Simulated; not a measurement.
Ag tetraazaporphyrin (C16H8AgN8). The state is a doublet with charge 0. Geometry PBE-D4/def2-SVP; atoms count from 1.

```xyz
33

C     3.4746    2.2854    0.8953
C     2.9607    3.0551   -0.1212
C     1.7695    2.3712   -0.6290
N     0.9644    2.8466   -1.5881
C    -0.1914    2.2886   -1.9678
C    -0.9937    2.7250   -3.1137
C    -2.0602    1.8653   -3.2201
C    -1.9512    0.8906   -2.1335
N    -2.7787   -0.1419   -1.9438
C    -2.6250   -1.1017   -1.0248
C    -3.4745   -2.2856   -0.8955
C    -2.9607   -3.0551    0.1212
C    -1.7692   -2.3714    0.6287
N    -0.9642   -2.8467    1.5879
C     0.1915   -2.2887    1.9677
C     0.9936   -2.7249    3.1139
C     2.0598   -1.8649    3.2205
C     1.9514   -0.8908    2.1334
N     2.7788    0.1418    1.9436
C     2.6252    1.1015    1.0245
N     1.6421    1.1943    0.0655
N     0.8346   -1.2183    1.3974
N    -1.6419   -1.1946   -0.0657
N    -0.8344    1.2181   -1.3976
H     4.3579    2.4701    1.5176
H     3.3118    4.0227   -0.4969
H    -0.7238    3.5705   -3.7565
H    -2.8728    1.8659   -3.9556
H    -4.3577   -2.4703   -1.5179
H    -3.3121   -4.0225    0.4972
H     0.7236   -3.5702    3.7567
H     2.8721   -1.8650    3.9565
Ag    0.0001   -0.0001    0.0000
```

In the def2 sets Ag takes a core potential; there is no spin–orbit coupling. Single mean-field runs in def2-SVP are fitted with def2-universal-jkfit.

(1) Estimate the Mulliken populations of the heavy atoms from the PBE0/def2-SVP orbitals of the program.

(2) Where does the spin sit?

(3) And the Mayer bond orders between heavy atoms (over 0.3)?

## Answers

(1) 
```
atom  charge (e)  spin (α − β)  d electrons
  C1       -0.02         -0.01            –
  C2       -0.02          0.02            –
  C3        0.18         -0.01            –
  N4       -0.14          0.01            –
  C5        0.18         -0.01            –
  C6       -0.02          0.02            –
  C7       -0.02         -0.01            –
  C8        0.17          0.01            –
  N9       -0.13          0.00            –
 C10        0.17          0.01            –
 C11       -0.02         -0.01            –
 C12       -0.02          0.02            –
 C13        0.18         -0.01            –
 N14       -0.14          0.01            –
 C15        0.18         -0.01            –
 C16       -0.02          0.02            –
 C17       -0.02         -0.01            –
 C18        0.17          0.01            –
 N19       -0.13          0.00            –
 C20        0.17          0.01            –
 N21       -0.40          0.14            –
 N22       -0.40          0.14            –
 N23       -0.40          0.14            –
 N24       -0.40          0.14            –
Ag33        0.60          0.39         9.44
```
Mulliken values depend strongly on the basis.

(2) Summed by element: C 0.04, N 0.56, H 0.01, Ag 0.39, of 1 unpaired in all. Largest on single atoms: Ag33 0.39, N24 0.14, N22 0.14.

(3) N21–Ag33 0.50 (2.03 Å); N22–Ag33 0.50 (2.03 Å); N23–Ag33 0.50 (2.03 Å); N24–Ag33 0.50 (2.03 Å); C1–C2 1.60 (1.37 Å); C1–C20 1.10 (1.46 Å); C2–C3 1.10 (1.46 Å); C3–N4 1.48 (1.34 Å); C3–N21 1.22 (1.37 Å); N4–C5 1.48 (1.34 Å); C5–C6 1.10 (1.47 Å); C5–N24 1.22 (1.37 Å); C6–C7 1.60 (1.37 Å); C7–C8 1.10 (1.46 Å); C8–N9 1.49 (1.34 Å); C8–N24 1.21 (1.38 Å); N9–C10 1.48 (1.34 Å); C10–C11 1.10 (1.46 Å); C10–N23 1.21 (1.38 Å); C11–C12 1.60 (1.37 Å); C12–C13 1.10 (1.46 Å); C13–N14 1.48 (1.34 Å); C13–N23 1.22 (1.37 Å); N14–C15 1.48 (1.34 Å); C15–C16 1.10 (1.47 Å); C15–N22 1.22 (1.37 Å); C16–C17 1.60 (1.37 Å); C17–C18 1.10 (1.46 Å); C18–N19 1.49 (1.34 Å); C18–N22 1.21 (1.38 Å); N19–C20 1.48 (1.34 Å); C20–N21 1.21 (1.38 Å).
